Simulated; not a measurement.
The thorium ion Th54+, configuration [Kr]. Method: scalar-relativistic Kohn-Sham, BLYP, spin-polarised, spherical densities, finite nucleus; Fermi nuclear charge, rms radius 5.7848 fm; computed with a radial shooting solver on a logarithmic mesh with Libxc functionals.

Normalised radial functions P(r) = r R(r), r in bohr:

```
   r/bohr * 3p (the largest magnitude, 2.78, reaches the edge; | marks zero)
 0.001277                             *
 0.001816                             *
 0.002603                             |*
 0.003701                             | *
 0.005305                             |  *
 0.007604                             |   *
  0.01081                             |      *
   0.0155                             |          *
  0.02204                             |              *
  0.03158                             |                *
  0.04491                             |            *
  0.06437                             |*
  0.09153             *               |
   0.1312  *                          |
   0.1865      *                      |
   0.2674                   *         |
   0.3802                           * |
   0.5449                             *
   0.7748                             *
```

3p: eigenvalue -7007.2 eV, 1 radial node at r = 0.0662 bohr, <r> = 0.154 bohr, 90 % of the charge inside 0.229 bohr.

Time and hardware: the calculation behind this took 0.19 s (wall time) on one thread (processor not recorded).
